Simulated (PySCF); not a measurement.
Screening by computed properties: pick the candidate that meets the target.

Species are written as SMILES; each is one conformer at its optimised geometry, gas phase, non-relativistic unless stated. Electronic properties by PySCF.

The conformers computed, where there is a choice (atom-mapped SMILES and torsion angles):
- `[CH3:1][N:2]([CH3:3])[Si@@H:4]([PH2:5])[PH3+:6]`: C1–N2–Si4–P5 179°, H–P5–Si4–N2 -175°, H–P5–Si4–N2 -81°
- `[CH3:1][C:2]#[C:3][SiH2:4][NH:5][SiH3:6]`: C3–Si4–N5–Si6 177°
- `[SiH3:1][N:2]([SiH3:3])[SiH:4]1[NH:5][SiH2:6][NH:7]1`: Si1–N2–Si4–N5 -94°
- `[CH3:1][O:2][CH2:3][c:4]1[n:5][cH:6][cH:7][nH:8]1`: C1–O2–C3–C4 180°, O2–C3–C4–N5 180°
- `[CH3:1]/[CH:2]=[CH:3]/[C:4]([CH3:5])=[O:6]`: C2–C3–C4–C5 -179°

The conformers of `NCCN[SiH2][SiH2]F` aren't listed.

Question: Wanted: HOMO–LUMO gap above 9.3 eV (CAM-B3LYP/def2-SVPD) and lowest triplet excitation (Tamm–Dancoff) above 4 eV (TDA CAM-B3LYP/def2-SVPD), at GFN2-xTB geometries. Which candidate meets both?
A. `C[C@@H]1CCC1=O`
B. `COCc1ncc[nH]1`
C. `c1ccc2[pH]ccc2c1`
D. `CC#C[SiH2]N[SiH3]`
E. `CN(C)[Si@@H](P)[PH3+]`
F. `[SiH3]N([SiH3])[SiH]1N[SiH2]N1`

Answer: D. Computed values:
```
                       species  HOMO–LUMO gap  lowest triplet excitation (Tamm–Dancoff)
              c1ccc2[pH]ccc2c1        7.62 eV                                   3.27 eV
         CN(C)[Si@@H](P)[PH3+]        8.30 eV                                   4.46 eV
                 COCc1ncc[nH]1        8.84 eV                                   4.58 eV
                C[C@@H]1CCC1=O        8.96 eV                                   3.69 eV
[SiH3]N([SiH3])[SiH]1N[SiH2]N1        9.11 eV                                   5.54 eV
             CC#C[SiH2]N[SiH3]        9.41 eV                                   5.10 eV
```

Question: Wanted: smallest rotational constant between 0.8 GHz and 0.95 GHz (GFN2-xTB) and electronic spatial extent ⟨r²⟩ about the centre of nuclear charge above 1000 bohr² (CAM-B3LYP/def2-SVPD), at GFN2-xTB geometries. Which candidate meets both?
A. `C[C@@H]1CCC1=O`
B. `O=C(C)/C=C/C`
C. `COCc1ncc[nH]1`
D. `CN(C)[Si@@H](P)[PH3+]`
E. `CC#C[SiH2]N[SiH3]`

Answer: D. Computed values:
```
              species  smallest rotational constant  electronic spatial extent ⟨r²⟩ about the centre of nuclear charge
    CC#C[SiH2]N[SiH3]                     0.700 GHz                                                         1621 bohr²
CN(C)[Si@@H](P)[PH3+]                     0.874 GHz                                                         1406 bohr²
        COCc1ncc[nH]1                     1.030 GHz                                                         1122 bohr²
         O=C(C)/C=C/C                     1.601 GHz                                                          766 bohr²
       C[C@@H]1CCC1=O                     2.415 GHz                                                          558 bohr²
```

Question: Wanted: dipole moment above 1.5 D (CAM-B3LYP/def2-SVPD) and lowest singlet excitation above 4.5 eV (TDDFT CAM-B3LYP/def2-SVPD), at GFN2-xTB geometries. Which candidate meets both?
A. `c1ccc2[pH]ccc2c1`
B. `CC#C[SiH2]N[SiH3]`
C. `[SiH3]N([SiH3])[SiH]1N[SiH2]N1`
D. `C[C@H]1C(=O)CC1`

Answer: B. Computed values:
```
                       species  dipole moment  lowest singlet excitation
[SiH3]N([SiH3])[SiH]1N[SiH2]N1         0.41 D                    5.80 eV
              c1ccc2[pH]ccc2c1         0.94 D                    4.75 eV
             CC#C[SiH2]N[SiH3]         1.97 D                    6.01 eV
               C[C@H]1C(=O)CC1         3.17 D                    4.23 eV
```

Question: Wanted: static isotropic polarisability between 80 au and 111 au (CAM-B3LYP/def2-SVPD) and HOMO energy above -10 eV (CAM-B3LYP/def2-SVPD), at GFN2-xTB geometries. Which candidate meets both?
A. `C[C@@H]1CCC1=O`
B. `[pH]1ccc2ccccc12`
C. `NCCN[SiH2][SiH2]F`
D. `N(C)([Si@@H](P)[PH3+])C`

Answer: C. Computed values:
```
                species  static isotropic polarisability  HOMO energy
         C[C@@H]1CCC1=O                          59.5 au     -8.55 eV
      NCCN[SiH2][SiH2]F                          95.1 au     -8.25 eV
N(C)([Si@@H](P)[PH3+])C                         109.5 au    -12.42 eV
       [pH]1ccc2ccccc12                         112.9 au     -7.74 eV
```

Time and hardware: 8 timed runs behind this (TDDFT CAM-B3LYP/def2-SVPD; inputs of 14 to 18 atoms) needed 25 s to 1.8 min of wall time each (median 74 s), on one thread of various Arm Neoverse and Intel Xeon processors (where recorded). Some hosts were shared with other jobs, which can slow a run.
